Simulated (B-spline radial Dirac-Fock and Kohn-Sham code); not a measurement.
## Scattering functions of Lr³⁶⁺

System: lawrencium as Lr³⁶⁺, configuration 1s2 2s2 2p6 3s2 3p6 3d10 4s2 4p6 4d10 4f14 5s2 5p5.

The run's input, task.json:

```json
{"items": [{
  "Z": 103,
  "q": 36,
  "cfg": [[1, 0, 2], [2, 0, 2], [2, 1, 6], [3, 0, 2], [3, 1, 6], [3, 2, 10], [4, 0, 2], [4, 1, 6], [4, 2, 10], [4, 3, 14], [5, 0, 2], [5, 1, 5]],
  "A": 266,
  "rrms": 5.9465,
  "do": ["scatter"],
  "s": [0.0, 0.05, 0.1, 0.15, 0.2, 0.25, 0.3, 0.35, 0.4, 0.45, 0.5, 0.6, 0.7, 0.8, 0.9, 1.0, 1.1, 1.2, 1.4, 1.6, 1.8, 2.0, 2.5, 3.0, 3.5, 4.0, 5.0, 6.0],
  "pz": [0, 0.1, 0.2, 0.3, 0.4, 0.5, 0.6, 0.8, 1.0, 1.2, 1.4, 1.6, 1.8, 2.0, 2.5, 3.0, 4.0, 5.0, 7.0, 10.0, 15.0, 20.0, 30.0, 40.0, 60.0, 100.0],
  "hv_scatter": [2000, 8047.8, 20000, 30000, 50000, 100000, 200000, 500000]
}]}
```

Run with: `python xray_run.py task.json out`

Level of theory: Dirac-Fock orbitals of the configuration average with a finite nucleus; a B-spline atomic structure program. f₀ is the Fourier transform of the spherical electron density, S the Waller-Hartree incoherent function, and s = sin θ/λ. The electron scattering factor follows from the Mott-Bethe formula f_e = 0.023934 Å⁻¹·(Z − f₀)/s².

```
s (Å⁻¹)      f₀       S  f_e (Å)
      0  67.000   0.000        –
   0.05  66.897   0.088  345.633
    0.1  66.591   0.349   87.142
   0.15  66.086   0.774   39.267
    0.2  65.390   1.347   22.504
   0.25  64.517   2.051   14.737
    0.3  63.478   2.865   10.510
   0.35  62.291   3.767    7.954
    0.4  60.973   4.736    6.287
   0.45  59.543   5.754    5.136
    0.5  58.021   6.804    4.306
    0.6  54.775   8.951    3.206
    0.7  51.384  11.103    2.521
    0.8  47.975  13.221    2.058
    0.9  44.649  15.279    1.724
      1  41.479  17.257    1.472
    1.1  38.512  19.137    1.276
    1.2  35.767  20.909    1.117
    1.4  30.960  24.122    0.880
    1.6  26.989  26.967    0.711
    1.8  23.736  29.556    0.586
      2  21.092  31.968    0.490
    2.5  16.559  37.454    0.331
      3  13.966  42.235    0.237
    3.5  12.205  46.144    0.177
      4  10.679  49.171    0.138
      5   8.003  53.410    0.091
      6   6.205  56.338    0.064
```

f₀ starts at the number of electrons, 67, and has fallen to half at s ≈ 1.29 Å⁻¹. The sum of ⟨r²⟩ over the electrons is 5.585 bohr². For an ion f_e diverges as s goes to zero, because of the net charge.

Values without a named source are computed, but for edge energies of neutral atoms, which are taken from tables.
